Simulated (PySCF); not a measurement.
Cost against size for one kind of job: PySCF 2.14.0, density-fitted response routines, GIAO PBE0/pcSseg-1 NMR shielding, non-relativistic, gas phase; work: shieldings, charges and field gradients. Hardware: an Arm Neoverse V1 with one thread (shared host). Times come from a shared host and carry two figures at best. Peak memory is the resident size of the whole Python process, interpreter and libraries included.

```
        species (SMILES)  atoms  electrons  basis functions  SCF cycles  wall time  peak memory
  CC#C[B-]([NH3+])(Cl)Cl     13         70              163          13       20 s     0.73 GiB
          C=C=CC[SiH2]NC     18         62              181          14          ?            ?
          CB(C)NBC[SiH3]     20         62              191          12       32 s     0.85 GiB
 CC(C)[CH2][Al]([F])[Br]     16         90              195          12          ?            ?
C=C[Si@H](C[SeH])N[SiH3]     18         98              212          12       49 s      1.0 GiB
   CCC[O][AlH2-][AsH2+]C     21         92              220          12       54 s     0.95 GiB
   CC[O][AlH2-][AsH2+]CC     21         92              220          12          ?            ?
```

Question: Estimate the withheld figures.

Answer: `C=C=CC[SiH2]NC`: 37 s, 0.82 GiB; `CC(C)[CH2][Al]([F])[Br]`: 37 s, 1.0 GiB; `CC[O][AlH2-][AsH2+]CC`: 51 s, 1.1 GiB.
